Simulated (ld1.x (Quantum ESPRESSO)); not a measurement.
**lanthanum: TM pseudisation with BP86, scalar-relativistic reference atom.**

ld1.x (Quantum ESPRESSO) 7.5 input, shortened:

```
&input
   title='La', zed=57., rel=1, dft='BP', iswitch=3,
   config='[Xe] 4f0 5d1 6s2 6p0'
 /
 &inputp
   pseudotype=2, tm=.true., lloc=3,
   nlcc=.false.
 /
4
6S  1  0   2.00   0.00  2.95  2.95  0.0
6P  2  1   0.00   0.00  3.55  3.55  0.0
5D  3  2   1.00   0.00  3.40  3.40  0.0
4F  4  3   0.00   0.00  1.95  1.95  0.0
 &test
   configts(1)='4f0 5d1 6s2 6p0'
 /
```

All-electron outer shells of the reference configuration (BP86, scalar-relativistic, ld1.x):

```csv
shell,level (eV),outermost node (bohr),outermost maximum (bohr)
5s,-39.03,0.77,1.41
5p,-22.48,0.83,1.58
4f,-4.46,–,0.75
6s,-3.81,1.86,3.79
5d,-3.20,0.95,2.21
6p,-1.43,2.21,4.93
```

What the tests gave:

| Property | Result |
| --- | --- |
| Cutoffs needed | 10 Ry and 15 Ry (the cutoffs (Ry, on a coarse ladder) from which the occupation-weighted sum of valence levels, in a spherical-Bessel basis at the reference potential, stays within 10 and 1 mRy of its value at 400 Ry) The cutoffs count occupied waves only; the empty 4f level needs 90 Ry at the loose tolerance. |
| Ghost test | ghost states, extra bound levels that the all-electron valence spectrum of the same l lacks: s at -266.4 eV, p at -177.9 eV, s at -75.7 eV, p at -12.8 eV; a true bound ghost makes a file unfit for plane-wave use (spherical-Bessel basis up to 400 Ry, 20 bohr box) |
| Configuration tests | 1 of 7 tests not solved or not reliable; not counted: 4f1 5d0 6s2 6p0 (all-electron atom not converged, printed error -108 eV) |

Generation and tests took about 4.7 s on one core of a shared server CPU.
